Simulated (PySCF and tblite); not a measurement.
The numbers below are computed, except where a source is named.
C₅H₄BrF₃, numbered as in [F:1][C:2]([F:3])([F:4])/[CH:5]=[CH:6]/[CH:7]=[CH:8]\[Br:9].

The ensemble was built from 60 distance-geometry starts (ETKDG and KDG, MMFF94s, GFN2-xTB) and rests on GFN2-xTB geometries. Energies: PBE0-D3(BJ)/pcSseg-1, with GFN2-xTB thermal terms (modes under about 100 cm⁻¹ blended into free rotors). Symmetry numbers and mirror images are counted. Conformers within 2.5 kcal/mol (GFN2-xTB free energy) were kept, 2 at most. Couplings: B3LYP/6-31G* with pcJ-1 on H, F (gas phase; spin-dipole term only for pairs with B, N, F, Si or P). Couplings are for ¹⁹F, ¹H. H–H couplings come out 0.1 to 0.9 Hz lower than with pcJ-1 on all atoms. Codes: tblite and PySCF.

Torsions listed: C5–C6–C7–C8. Of a mirror pair one member is shown.

```
conformer  shape  weight %
        1   180°      99.6
        2    31°       0.4
```

Dihedral angles along the coupling paths:

```tsv
coupling	conformer	dihedral (°)
³J(H5,H6)	1	180
³J(H5,H6)	2	-177
³J(H6,H7)	1	180
³J(H6,H7)	2	26
³J(H7,H8)	1	0
³J(H7,H8)	2	1
```

Q: What are these vicinal couplings in each conformer, and averaged?

A: 
```
 coupling  conformer  dihedral (°)  J (Hz)  average (Hz)
³J(H5,H6)          1           180    15.6          15.6
³J(H5,H6)          2          -177    16.9          15.6
³J(H6,H7)          1           180    10.4          10.4
³J(H6,H7)          2            26     8.2          10.4
³J(H7,H8)          1             0     8.9           8.9
³J(H7,H8)          2             1    10.0           8.9
```

Spin–orbit effects of the heavy atoms on shieldings are missing.


Conformer gaps in pcSseg-1 on xTB geometries can be 2 kcal/mol off for S=O, P=O and other polar bonds.

Cost: the calculation behind this (13 atoms in its input) took 2.9 min on one thread of AMD EPYC 7B13. The host was shared, so the time is rough.
